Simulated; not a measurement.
Problem. Isoelectronic series with 67 electrons, all held in the configuration [Xe] 4f11 6s2, which need not be the ground one along the series. Method: scalar-relativistic Kohn-Sham, LDA (Slater exchange, Perdew-Wang correlation), spin-unpolarised, spherical densities, finite nucleus; Fermi nuclear charge, rms radius of each element as measured or else 0.836 A^(1/3) + 0.57 fm; computed with a radial shooting solver on a logarithmic mesh with Libxc functionals. Total energies (hartree) and orbital eigenvalues (eV):

ion,E (hartree),4f,6s
Ho,-12607.0881,-3.3648,-3.9406
Hf5+,-15058.3161,-110.3889,-52.8020
Ir10+,-17776.1453,-276.2944,-129.8238
Pb15+,-20771.6066,-491.0482,-231.5394
Fr20+,-24058.9030,-751.5734,-357.3736
U25+,-27655.9737,-1056.408,-507.5973
Bk30+,-31585.9866,-1404.718,-682.9934
No35+,-35874.7206,-1795.988,-884.7164
Bh40+,-40557.0919,-2229.849,-1114.383
Cn45+,-45675.7922,-2706.028,-1374.081

Estimate the row of Ts50+.

Solution. E (hartree) -51288.4079; 4f -3224.288; 6s -1666.577.

Run times: 11 timed runs behind this took 0.18 to 0.2 s of wall time each (median 0.18 s), on one thread (processor not recorded).
